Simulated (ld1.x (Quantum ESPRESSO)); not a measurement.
potassium: PAW pseudisation with PBE, scalar-relativistic reference atom.

- Element: K (Z = 19)
- Generator: ld1.x (Quantum ESPRESSO) 7.5
- Type: PAW
- Functional: PBE
- Relativity: scalar-relativistic
- Frozen core: [Ne] 3s2
- Valence charge: 7
- Reference configuration: 3p6 3d0.5 4s0.5 4p0
- Partial waves: 4s (bound): rcut 3.65, rcutus 4.50 bohr; 4s channel at 0.3 Ry: rcut 3.65, rcutus 4.50 bohr; 3p (bound): rcut 2.35, rcutus 2.75 bohr; 4p (bound, empty): rcut 2.35, rcutus 2.75 bohr; 3d (bound): rcut 3.85, rcutus 4.50 bohr; 3d channel at 4.95 Ry: rcut 3.85, rcutus 4.50 bohr
- Local potential: all-electron potential smoothed inside 2.65 bohr (lloc = -2)
- Core correction: a·sin(br)/r model core inside 2.75 bohr
- Augmentation charge: GAUSS, radius 2.60 bohr

Q: Does this generation succeed?

A: No. ld1.x (Quantum ESPRESSO) 7.5 stopped with "new_paw_hamiltonian: negative rho": the pseudo-density turned negative during the self-consistent test, most likely because a state had been found with a wrong node count and its wave set to zero before. Before that it printed "Warning: n=1, l=0 expected 0 nodes, found 1".

The run behind this lasted 0.56 s of wall time on one thread (processor not recorded).
